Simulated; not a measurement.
A set of 12 reactions (ligand exchange), with CCSD(T)/CBS values in kJ/mol:

```
                                                             reaction      ΔE
         `B[NH][GeH]([CH3])[F]` + H₂S → `BS` + `[CH3][GeH]([NH2])[F]`    41.1
                            `BCC(Cl)Br` + `CBS` → `BSBC` + `CC(Cl)Br`   -71.4
                `F[SiH](F)Cl` + `O[SiH3]` → `F[SiH](Cl)O[SiH3]` + H–F    12.2
     `C[SiH2][NH][ZnH]` + `C[SiH2]O` → `C[SiH2][O][ZnH]` + `C[SiH2]N`   -36.1
 `[CH3][Ti]([OH])([OH])[Cl]` + HCl → `[OH][Ti]([OH])([Cl])[Cl]` + CH₄  -175.0
    `[SiH3]NCBCl` + `C=CN[SiH2]Cl` → `C=CN([SiH3])[SiH2]Cl` + `NCBCl`    -2.3
                 `CO[Si](F)(F)F` + `C=CS` → `C=CS[Si](F)(F)F` + CH₃OH    63.0
                        `[SiH3]NCBCl` + `CCO` → `CCOBCl` + `CN[SiH3]`  -147.9
                                `[OH][InH2]` + HI → `[InH2][I]` + H₂O  -121.2
            `C=C[CH2][InH2]` + `O[SiH3]` → `[SiH3][O][InH2]` + `C=CC`   -73.9
`C=C(Cl)[SiH2][SiH3]` + `N[SiH2]F` → `F[SiH2]N[SiH2][SiH3]` + `C=CCl`   -42.9
                         `[GeH3][GeH3]` + H₂Te → `[GeH3][TeH]` + GeH₄   -33.2
```

Program: an electronic-structure code. Geometries: PBE0-D4/def2-TZVP. ΔE: electronic, gas phase. CCSD(T)/CBS adds triple-zeta CCSD(T) − MP2 to the extrapolated MP2 energy (def2 sets, frozen cores). This one scheme is used for every species. Functionals use def2-TZVPP. def2 core potentials past Kr. For Br, Ge, I, In, Te, Ti outer-core shells are correlated without core-valence functions, which leaves a few kJ/mol of doubt a bond. Scalar relativity is left out up to krypton. Each species was taken in one conformer, which may not be the lowest.

**Question.** Give the mean, mean absolute and largest difference (level minus CCSD(T)/CBS, kJ/mol) for: PBE-D4, ωB97M-V, B2PLYP, PBE, r2SCAN, PBE0, HF/def2-TZVPP, SCS-MP2/def2-TZVPP, CCSD/def2-TZVPP, CCSD(T)/def2-TZVPP, HF/def2-QZVPP, SCS-MP2/def2-QZVPP, HF/CBS(def2), CCSD/CBS(def2). (An estimate is asked.)

**Answer.** The calculation gave: 
```tsv
level	mean	mean absolute	largest
PBE-D4	0.9	6.3	-13.2
ωB97M-V	1.0	2.1	5.3
B2PLYP	-0.7	5.8	-16.2
PBE	1.5	6.7	-12.7
r2SCAN	-0.2	4.4	-17.7
PBE0	0.2	3.8	-8.6
HF/def2-TZVPP	-4.4	13.1	-34.5
SCS-MP2/def2-TZVPP	-0.2	3.4	6.6
CCSD/def2-TZVPP	1.6	4.0	7.8
CCSD(T)/def2-TZVPP	1.2	2.6	8.2
HF/def2-QZVPP	-4.6	13.8	-36.3
SCS-MP2/def2-QZVPP	-1.0	3.0	-5.2
HF/CBS(def2)	-4.6	13.9	-36.6
CCSD/CBS(def2)	0.4	2.6	7.8
```

The largest T1 diagnostic in the set is 0.024, for `[OH][Ti]([OH])([Cl])[Cl]` (customary mark 0.02).

CCSD(T)/CBS is a level of theory with its own doubt, and the functionals carry their triple-zeta basis error, so these figures describe this set and don't rank the functionals.

Wall times of runs on species here (2 to 14 atoms): PBE-D4/def2-TZVPP single point (46 runs), 0.2 to 4.6 s each on 2 to 4 threads, plus one NVIDIA H100 GPU for 2 of the runs; CCSD(T)/def2-QZVPP single point (15 runs), 0.75 s to 5.6 min each on 2 to 4 threads, plus one NVIDIA H100 GPU for 3 of the runs; MP2/def2-QZVPP single point (29 runs), 4.3 to 40 s each on 2 to 4 threads, plus one NVIDIA H100 GPU for 2 of the runs; PBE0-D4/def2-TZVP vibrational analysis (40 runs), 0.8 s to 4.8 min each on 2 to 4 threads, plus one NVIDIA H100 GPU for one of the runs. They ran on various AMD EPYC, Arm Neoverse and Intel Xeon processors (where recorded). Some hosts and some GPUs were shared, and the program was a development build.
